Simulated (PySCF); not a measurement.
## One molecule, many inputs

Molecule: SMILES N[SiH2]NCC(F)F, C2H8F2N2Si; geometry GFN2-xTB.

Molfile (atoms numbered from 1):
```
C2H8F2N2Si
     RDKit          3D

 15 14  0  0  0  0  0  0  0  0999 V2000
    2.7004    0.5802   -0.0769 N   0  0  0  0  0  0  0  0  0  0  0  0
    1.3219   -0.3997   -0.4084 Si  0  0  0  0  0  4  0  0  0  0  0  0
    0.1422    0.2845    0.6556 N   0  0  0  0  0  0  0  0  0  0  0  0
   -1.1780   -0.2483    0.7742 C   0  0  0  0  0  0  0  0  0  0  0  0
   -2.1012    0.1527   -0.3802 C   0  0  0  0  0  0  0  0  0  0  0  0
   -1.7860   -0.5178   -1.5144 F   0  0  0  0  0  0  0  0  0  0  0  0
   -3.3891   -0.1688   -0.0997 F   0  0  0  0  0  0  0  0  0  0  0  0
    3.5202    0.4201   -0.6373 H   0  0  0  0  0  0  0  0  0  0  0  0
    2.9719    0.7027    0.8856 H   0  0  0  0  0  0  0  0  0  0  0  0
    1.3682   -1.8138   -0.0159 H   0  0  0  0  0  0  0  0  0  0  0  0
    1.1003   -0.2534   -1.8472 H   0  0  0  0  0  0  0  0  0  0  0  0
    0.1613    1.2879    0.7611 H   0  0  0  0  0  0  0  0  0  0  0  0
   -1.6556    0.0909    1.7011 H   0  0  0  0  0  0  0  0  0  0  0  0
   -1.1176   -1.3384    0.7891 H   0  0  0  0  0  0  0  0  0  0  0  0
   -2.0634    1.2291   -0.6088 H   0  0  0  0  0  0  0  0  0  0  0  0
  1  2  1  0
  2  3  1  0
  3  4  1  0
  4  5  1  0
  5  6  1  0
  5  7  1  0
  1  8  1  0
  1  9  1  0
  2 10  1  0
  2 11  1  0
  3 12  1  0
  4 13  1  0
  4 14  1  0
  5 15  1  0
M  END
```

All runs: PySCF 2.14.0 with density-fitted response routines, non-relativistic, gas phase unless a solvent (IEF-PCM) is named; grid level 2, GIAOs and SCF threshold 1e-9 unless changed. The yardstick, PBE0/pcSseg-1, gives these isotropic shieldings σ (ppm, equivalent atoms averaged): N3 241.5, C5 60.8, C4 136.4, H15 25.87, H10/H11 26.63, H12 31.55, H8/H9 31.57.

(1) What do these inputs give? (1) solvent chloroform; B97-2/6-31G*; (2) KT2/pcSseg-1; level_shift 0.2; (3) solvent cyclohexane; PBE0/6-311G**; aux def2-qzvpp-jkfit

(2) Comment on the technical settings.

Results:

(1) 
| run | outcome | functions | wall time | N3 | C5 | C4 | H15 | H10/H11 | H12 | H8/H9 |
| --- | --- | --- | --- | --- | --- | --- | --- | --- | --- | --- |
| 1 | converged | 118 | 30 s | 248.9 | 78.1 | 149.2 | 26.38 | 27.31 | 32.33 | 32.59 |
| 2 | converged | 166 | 52 s | 235.9 | 59.4 | 133.6 | 25.65 | 26.28 | 31.48 | 31.56 |
| 3 | converged | 182 | 45 s | 245.2 | 66.4 | 140.5 | 26.16 | 26.84 | 31.74 | 31.84 |

Times are on 1 thread of an Intel Xeon, shared host.

(2) 
- Run 2: The functional differs from the yardstick's, which in itself moves the values. The level shift changes the path of the SCF (11 cycles), not the solution, provided the same state is reached.
- Run 3: The orbital basis and medium differ from the yardstick's, which in itself moves the values. The other auxiliary basis adds little: it changes only the density-fitting error.
